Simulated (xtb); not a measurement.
xtb input (GFN1-xTB):

```bash
xtb mol.xyz --gfn 1 --sp --chrg 0 --uhf 3
```
mol.xyz:
```
4

Ru    -0.00145331    -0.15386375     0.06442727
F     -1.78646671    -0.55800695    -0.22565879
F      0.01482567     1.56961481    -0.65724384
F      1.77874610    -0.25938510     0.56792486
```

End of the output:

```
         :::::::::::::::::::::::::::::::::::::::::::::::::::::
         ::                     SUMMARY                     ::
         :::::::::::::::::::::::::::::::::::::::::::::::::::::
         :: total energy             -18.690047623208 Eh    ::
         :: gradient norm              0.033057516853 Eh/a0 ::
         :: HOMO-LUMO gap              1.532006844460 eV    ::
         ::.................................................::
         :: SCC energy               -18.694971424360 Eh    ::
         :: -> electrostatic           0.082114086202 Eh    ::
         :: repulsion energy           0.005617840293 Eh    ::
         :: dispersion energy         -0.000694039140 Eh    ::
         :: halogen bond corr.         0.000000000000 Eh    ::
         :: add. restraining           0.000000000000 Eh    ::
         :: total charge              -0.000000000000 e     ::
         :::::::::::::::::::::::::::::::::::::::::::::::::::::

           -------------------------------------------------
          |                Property Printout                |
           -------------------------------------------------

    * Orbital Energies and Occupations

         #    Occupation            Energy/Eh            Energy/eV
      -------------------------------------------------------------
         1        2.0000           -0.8456850             -23.0123
       ...           ...                  ...                  ...
         4        2.0000           -0.5777554             -15.7215
         5        2.0000           -0.5702325             -15.5168
         6        2.0000           -0.5678622             -15.4523
         7        2.0000           -0.5638643             -15.3435
         8        2.0000           -0.5611917             -15.2708
         9        2.0000           -0.5559697             -15.1287
        10        2.0000           -0.5541935             -15.0804
        11        2.0000           -0.5526495             -15.0384
        12        2.0000           -0.5451616             -14.8346
        13        1.7362           -0.4839453             -13.1688
        14        1.2638           -0.4819954             -13.1158
        15        1.0000           -0.4711905             -12.8217
        16        1.0000           -0.4553268             -12.3901 (HOMO)
        17                         -0.3990266             -10.8581 (LUMO)
        18                         -0.2111425              -5.7455
        19                         -0.0832646              -2.2657
Note: The following floating-point exceptions are signalling: IEEE_DENORMAL
normal termination of xtb
        20                          0.0649502               1.7674
        21                          0.0731734               1.9912
      -------------------------------------------------------------
                  HL-Gap            0.0563002 Eh            1.5320 eV
             Fermi-level           -0.4550736 Eh          -12.3832 eV

  Mulliken/CM5 charges         n(s)   n(p)   n(d)
     1Ru    0.95820  1.20098   0.345  0.579  6.118
     2F    -0.32806 -0.41001   1.835  5.493  0.000
     3F    -0.30208 -0.38095   1.834  5.468  0.000
     4F    -0.32806 -0.41001   1.835  5.493  0.000

Wiberg/Mayer (AO) data.
largest (>0.10) Wiberg bond orders for each atom

 ---------------------------------------------------------------------------
     #   Z sym  total        # sym  WBO       # sym  WBO       # sym  WBO
 ---------------------------------------------------------------------------
     1  44 Ru   3.191 --     2 F    1.067     4 F    1.067     3 F    1.056
     2   9 F    1.172 --     1 Ru   1.067
     3   9 F    1.123 --     1 Ru   1.056
     4   9 F    1.172 --     1 Ru   1.067
 ---------------------------------------------------------------------------

Topologies differ in total number of bonds
Writing topology from bond orders to xtbtopo.mol

 dipole moment from electron density (au)
     X       Y       Z
  -0.0107  -1.1373   0.4762  total (Debye):    3.134

           -------------------------------------------------
          | TOTAL ENERGY              -18.690047623208 Eh   |
          | GRADIENT NORM               0.033057516853 Eh/α |
          | HOMO-LUMO GAP               1.532006844460 eV   |
           -------------------------------------------------

------------------------------------------------------------------------
------------------------------------------------------------------------
 total:
 SCF:
```
